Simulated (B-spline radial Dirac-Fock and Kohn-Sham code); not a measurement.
**3p3/2 emission of At⁵⁺**

System: the At⁵⁺ ion in the configuration 1s2 2s2 2p6 3s2 3p6 3d10 4s2 4p6 4d10 4f14 5s2 5p6 5d10 6s2.

The run's input, task.json:

```json
{"items": [{
  "Z": 85,
  "q": 5,
  "cfg": [[1, 0, 2], [2, 0, 2], [2, 1, 6], [3, 0, 2], [3, 1, 6], [3, 2, 10], [4, 0, 2], [4, 1, 6], [4, 2, 10], [4, 3, 14], [5, 0, 2], [5, 1, 6], [5, 2, 10], [6, 0, 2]],
  "A": 210,
  "rrms": 5.5391,
  "do": ["binding", "quiet", "decay"],
  "holes": ["K", "L1", "L2", "L3", "M1", "M2", "M3", "M4", "M5", "N1", "N2", "N3", "N4", "N5", "N6", "N7"]
}]}
```

Run with: `python xray_run.py task.json out`

Model: one-electron (LDA, Dirac) transition rates at Dirac-Fock energies. Program: a radial B-spline solver.

```
 line  multipole  energy (eV)  width (meV)  share (%)
M3-M4         E1        512.6        0.137      0.163
M3-M5         E1        633.7         2.46       2.93
M3-N1         E1       2370.6         12.7       15.1
M3-N2         E2       2510.8       0.0381     0.0453
M3-N3         E2       2658.0       0.0320     0.0380
M3-N4         E1       2885.0         6.33       7.53
   Mγ         E1       2912.4         48.5       57.7
M3-N6         E2       3210.6       0.0946      0.112
M3-N7         E2       3216.8        0.560      0.666
M3-O1         E1       3218.2         2.96       3.52
M3-O4         E1       3377.4         1.10       1.31
M3-O5         E1       3381.3         8.56       10.2
M3-P1         E1       3410.0        0.608      0.722
```

The listed lines hold 100.0 % of the radiative rate. The radiative width is 0.0841 eV in the length form and 0.0835 eV in the velocity form; the two differ because the transition energies are not eigenvalue differences of the potential that gave the orbitals.

Values without a named source are computed, but for edge energies of neutral atoms, which are taken from tables.
